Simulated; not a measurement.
All-electron atom: No+ in [Rn] 5f14 7s1.

All-electron calculation, non-relativistic Kohn-Sham, r2SCAN, spin-polarised, spherical densities, point nucleus; open shells are filled with parallel spins first (spin-orbit coupling, left out, can overturn this in heavy ions); meta-GGA in the generalised Kohn-Sham scheme; relativity is left out, which matters for an element this heavy. Program: a radial shooting solver on a logarithmic mesh with Libxc functionals.

Energy parts (eV):
part                       energy
total                  -892394.81
kinetic                 892232.71
electron-nucleus      -2117881.26
Hartree                 347330.61
exchange-correlation    -14076.87

Orbitals (lengths in bohr, moments of r in powers of bohr):
| orbital | occ. | eigenvalue (eV) | <r^4> |
|---|---|---|---|
| 1s up | 1 | -124575.7 | 2.164e-07 |
| 1s down | 1 | -124575.7 | 2.164e-07 |
| 2s up | 1 | -22094.11 | 0.00003328 |
| 2s down | 1 | -22094.11 | 0.00003328 |
| 2p up | 3 | -21443.95 | 0.00002051 |
| 2p down | 3 | -21443.95 | 0.00002051 |
| 3s down | 1 | -5765.317 | 0.001036 |
| 3s up | 1 | -5765.316 | 0.001036 |
| 3p down | 3 | -5440.615 | 0.0008893 |
| 3p up | 3 | -5440.615 | 0.0008893 |
| 3d up | 5 | -4834.515 | 0.0005557 |
| 3d down | 5 | -4834.514 | 0.0005557 |
| 4s up | 1 | -1535.676 | 0.01842 |
| 4s down | 1 | -1535.671 | 0.01842 |
| 4p up | 3 | -1379.468 | 0.01856 |
| 4p down | 3 | -1379.463 | 0.01856 |
| 4d up | 5 | -1087.221 | 0.01829 |
| 4d down | 5 | -1087.216 | 0.01829 |
| 4f up | 7 | -679.2145 | 0.01620 |
| 4f down | 7 | -679.2106 | 0.01620 |
| 5s up | 1 | -339.3864 | 0.2974 |
| 5s down | 1 | -339.3768 | 0.2973 |
| 5p up | 3 | -274.6812 | 0.3487 |
| 5p down | 3 | -274.6713 | 0.3486 |
| 5d up | 5 | -159.3899 | 0.5245 |
| 5d down | 5 | -159.3760 | 0.5243 |
| 6s down | 1 | -47.7167 | 8.961 |
| 6s up | 1 | -47.7146 | 8.962 |
| 6p up | 3 | -30.3139 | 15.86 |
| 6p down | 3 | -30.3025 | 15.31 |
| 5f up | 7 | -22.1439 | 2.687 |
| 5f down | 7 | -22.1009 | 2.641 |
| 7s up | 1 | -8.3554 | 526.3 |

The highest occupied level is 7s up at -8.355 eV. Virial ratio -V/T = 2.00018.

Time and hardware: the run behind this took 0.5 s (wall time) on one thread (processor not recorded).
